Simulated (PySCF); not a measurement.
Spectrum to structure. Level of theory: PySCF 2.14.0, density-fitted response routines, TDDFT B3LYP/def2-SVPD, vertical, gas phase, core orbitals frozen in the response. Geometries: PBE0-D3(BJ)/def2-SVP, one conformer each. Relativistic effects are left out although some hold elements past zinc.

| state | E (eV) | f | main configurations (H = HOMO, L = LUMO) |
| --- | --- | --- | --- |
| S1 | 6.54 | 0.023 | H→L (74%), H-1→L (21%) |
| S2 | 6.87 | 0.026 | H-1→L (65%), H→L+1 (17%), H→L (13%) |
| S3 | 6.97 | 0.079 | H→L+1 (76%) |
| S4 | 7.27 | 0.051 | H-1→L+1 (90%) |
| S5 | 7.37 | 0.094 | H→L+2 (83%) |
| S6 | 7.50 | 0.0055 | H→L+3 (92%) |
| S7 | 7.59 | 0.048 | H-1→L+2 (74%), H-1→L+3 (12%) |
| S8 | 7.83 | 0.0075 | H-2→L (76%), H-3→L (10%) |
| S9 | 7.87 | 0.012 | H-1→L+3 (39%), H→L+4 (24%), H-3→L (19%) |
| S10 | 7.89 | 0.056 | H→L+4 (41%), H-1→L+3 (35%), H-2→L (9%) |

**Question.** Which structure fits? All have the formula C4H9FGe.
A. `F[C@H]1C[CH2][GeH2][CH2]1`
B. `F[C@@H]1CC[CH2][GeH2]1`
C. `[CH3][Ge@H]1[CH2][C@H]([CH2]1)F`
D. `C[C@@H]1[GeH2][CH2][C@H]1F`

**Answer.** D. Its S1, at 6.54 eV, is the lowest among the candidates; the nearest of the others has S1 at 6.82 eV. S1 is HOMO→LUMO (74%), HOMO-1→LUMO (21%). Löwdin shares by element: HOMO carbon 50% or more, germanium 22% (atoms not listed hold the other 28%); LUMO germanium 37%, carbon 21% or more, hydrogen 11% or more (atoms not listed hold the other 31%). At the same level the other candidates give, for their lowest levels:
- `F[C@H]1C[CH2][GeH2][CH2]1`: 7.09 eV (f 0.001); 7.48 eV (f 0.044); 7.63 eV (f 0.095); 7.80 eV (f 0.009); 7.93 eV (f 0.121); T1 6.85 eV; HOMO -7.86, LUMO 0.13 eV
- `F[C@@H]1CC[CH2][GeH2]1`: 6.82 eV (f 0.004); 7.10 eV (f 0.065); 7.31 eV (f 0.004); 7.59 eV (f 0.002); 7.62 eV (f 0.093); T1 6.48 eV; HOMO -7.55, LUMO 0.16 eV
- `[CH3][Ge@H]1[CH2][C@@H](F)[CH2]1`: 6.87 eV (f 0.010); 7.09 eV (f 0.011); 7.14 eV (f 0.005); 7.23 eV (f 0.113); 7.36 eV (f 0.007); T1 6.39 eV; HOMO -7.61, LUMO 0.29 eV
Triplets come from the Tamm–Dancoff approximation.

Without π bonds the low states are Rydberg-like; a valence basis with one diffuse set may place them up to an eV too high.

Timing: 4 timed runs behind this (TDDFT B3LYP/def2-SVPD; inputs of 15 atoms) took 2.6 to 6.6 min of wall time each, on one thread of various Arm Neoverse processors. The hosts were shared, so the times are rough.
